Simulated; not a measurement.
Calculation: PBE-D3(BJ)/def2-TZVP // PBE0-D3(BJ)/def2-SVP. Isolated molecules, 0 K electronic values unless said otherwise. One relaxed conformer stands for a flexible species; it need not be the lowest.  In the def2 sets, heavy atoms carry core potentials.

Reference species (SMILES): `C[CH](C)[Sn]([OH])([OH])[OH]` (neutral, multiplicity 1).

| Property | Result |
|---|---|
| vertical ionisation energy (Delta-SCF) | 9.04 eV |
| HOMO | -6.45 eV |
| LUMO | -1.83 eV |
| HOMO–LUMO gap | 4.61 eV |

After one change: the vertical ionisation energy (Delta-SCF) stays essentially unchanged; the HOMO falls by 0.04 eV; the LUMO increases by 0.06 eV; the HOMO–LUMO gap rises by 0.10 eV.

### Question
Which change was made? The new species is one of these.
A. `[OH][Sn]([OH])([OH])[CH]1CCCC1`
B. `[OH][Sn]([OH])([OH])[CH2]C(F)(F)F`
C. `[CH3][Sn]([OH])([OH])[OH]`
D. `[OH][Sn]([OH])([OH])[CH2]c1ccccc1`

### Answer
A, `[OH][Sn]([OH])([OH])[CH]1CCCC1`
